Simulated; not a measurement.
Reactions of `C[SiH2]C=C(F)F`.

Gas-phase electronic energies from the program, PBE0-D4/def2-TZVP geometries. CCSD(T)/CBS is the MP2 limit (def2-TZVPP, def2-QZVPP) plus CCSD(T) − MP2 in def2-TZVPP, frozen cores. This one scheme is used for every species. DFT in def2-TZVPP. For Ge outer-core shells are correlated without core-valence functions, which leaves a few kJ/mol of doubt a bond. Scalar relativity is left out up to krypton. One conformer a species, not always the lowest.

| reaction | CCSD(T)/CBS(def2) (kJ/mol) |
| --- | --- |
| `C[SiH2]C=C(F)F` + `C#C[SiH2]F` → `C#C[SiH2][SiH2]C` + `FC=C(F)F` | 265 |
| `C[SiH2]C=C(F)F` → `FC1(F)CC[SiH2]1` | ? |
| `C[SiH2]C=C(F)F` + `CBC` → `CBC[SiH2]C` + `C=C(F)F` | -5 |
| `C[SiH2]C=C(F)F` + `FCC(F)(F)F` → `C[SiH2]C(F)(F)F` + `FCC=C(F)F` | 41 |
| `C[SiH2]C=C(F)F` + `C=COB(O)O` → `C[SiH2]OB(O)O` + `C=CC=C(F)F` | -143 |
| `C[SiH2]C=C(F)F` + GeH₄ → `FC(F)=[CH][GeH3]` + `C[SiH3]` | 18 |
| `C[SiH2]C=C(F)F` + `C[SiH2]F` → `C[SiH2][SiH](C)F` + `C=C(F)F` | 21 |
| `C[SiH2]C=C(F)F` → `F/C=C(\[SiH3])CF` | 70 |
| `C[SiH2]C=C(F)F` + `S[SiH](Cl)Cl` → `C[SiH2]S[SiH](Cl)Cl` + `C=C(F)F` | ? |
| `C[SiH2]C=C(F)F` + `C=N[CH2][GeH3]` → `C=NC[SiH2]C` + `FC(F)=[CH][GeH3]` | ? |

Question: Fill in the missing values. (An estimate is asked.)

Answer: the program gave: `C[SiH2]C=C(F)F` → `FC1(F)CC[SiH2]1`: +33.4 kJ/mol; `C[SiH2]C=C(F)F` + `S[SiH](Cl)Cl` → `C[SiH2]S[SiH](Cl)Cl` + `C=C(F)F`: -62.8 kJ/mol; `C[SiH2]C=C(F)F` + `C=N[CH2][GeH3]` → `C=NC[SiH2]C` + `FC(F)=[CH][GeH3]`: +7.0 kJ/mol.

Largest T1 diagnostic: 0.013, for `FC=C(F)F`.

Wall-clock times of runs on species here (5 to 16 atoms): PBE0-D4/def2-TZVPP single point (24 runs), 0.7 to 6 s each on 2 to 4 threads, plus one NVIDIA H100 GPU for 2 of the runs; CCSD(T)/def2-TZVPP single point (24 runs), 1.9 s to 11 min each on 2 to 4 threads, plus one NVIDIA H100 GPU for 3 of the runs. They ran on various AMD EPYC, Arm Neoverse and Intel Xeon processors (where recorded). Some hosts and some GPUs were shared, and the program was a development build.
